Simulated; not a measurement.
```yaml
crystal:
  periodic: [false, false, false]
  atoms:
    - {symbol: Si, position_ang: [-0.673311, -0.174237, 0.697499]}
    - {symbol: C, position_ang: [0.646863, -0.702982, -0.591289]}
    - {symbol: Cl, position_ang: [2.321774, -0.526780, 0.098735]}
    - {symbol: O, position_ang: [0.492660, -1.139180, -1.674007]}
    - {symbol: Zn, position_ang: [0.227166, 2.714737, -1.594880]}
    - {symbol: H, position_ang: [-0.216026, 1.060217, 1.369512]}
    - {symbol: H, position_ang: [-1.956143, 0.014979, -0.016848]}
    - {symbol: H, position_ang: [-0.750785, -1.304151, 1.655578]}
basis:
  gaussian: {orbitals: x2c-TZVPPall, fitting: {mean_field: cc-pVTZ-jkfit}}
hamiltonian: {xc: {name: r2SCAN}}
correlation: {method: rpa}
```

```sh
$ dft run in.yaml --threads 4 --pin off --events-out ev --progress --plain --max-ram 10444MiB
```

Question: How does the program answer? (Best estimate.)

Answer: The calculation gave: The input was rejected before any iteration.
```
Functional definition: r2SCAN
Error: <dir> the basis set cc-pVTZ-JKFIT has no functions for Zn
```
